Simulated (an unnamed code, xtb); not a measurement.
One start relaxed at several levels (xtb for GFN2-xTB, else the unnamed code in def2-TZVP; the unnamed code runs restricted): [H3O4S]+ (intended: SMILES O=S(O)(O)=[OH+]), torsions set: O3-S2-O4-H7 = 180 deg, O3-S2-O5-H8 = -60 deg.

```xyz
8

O      1.0282    -0.8795    -1.1219
S      0.2717    -0.1884    -0.1692
O     -0.1747    -1.0164     1.0245
O     -1.0276     0.4080    -0.6934
O      0.9733     0.9978     0.4714
H     -0.5611    -1.8893     0.8825
H     -1.0048     0.9847    -1.4650
H      0.4952     1.5830     1.0708
```
Charge +1, spin multiplicity 1.

Bonds are judged by distance (1.2 times the sum of covalent radii, 1.32 for bridging hydrogen, 1.5 where pieces are held stiffly; atoms across a flat four-ring of two O, N, S or halogen bridges, and doubly bridged s-block atoms, are not joined).

```json
[
 {"level": "GFN2-xTB", "first stationary point": "minimum", "lowering from it (kcal/mol)": "0.0", "final structure": "same bonds", "point group": "C1", "O–S bonds (Å)": "1.393 to 1.536", "O–H bonds (Å)": "0.964 to 0.965", "lowest mode (cm⁻¹)": "108", "rough cost (core-s, shared machine)": "-"},
 {"level": "PBE-D3(BJ)", "first stationary point": "minimum", "lowering from it (kcal/mol)": "0.0", "final structure": "same bonds", "point group": "C1", "O–S bonds (Å)": "?", "O–H bonds (Å)": "?", "lowest mode (cm⁻¹)": "?", "rough cost (core-s, shared machine)": "300"}
]
```

Task: Estimate the withheld PBE-D3(BJ) entries.

Result: 
- PBE-D3(BJ), O–S bonds (Å): 1.415 to 1.566
- PBE-D3(BJ), O–H bonds (Å): 0.988 to 0.989
- PBE-D3(BJ), lowest mode (cm⁻¹): 226

PBE-D3(BJ): Another start of this set ends 1.01 kcal/mol lower at this level (same bonds; that end against this one: another conformation, H–O–S–O torsions 40/88° against 32/52/54/73/93°; C3).
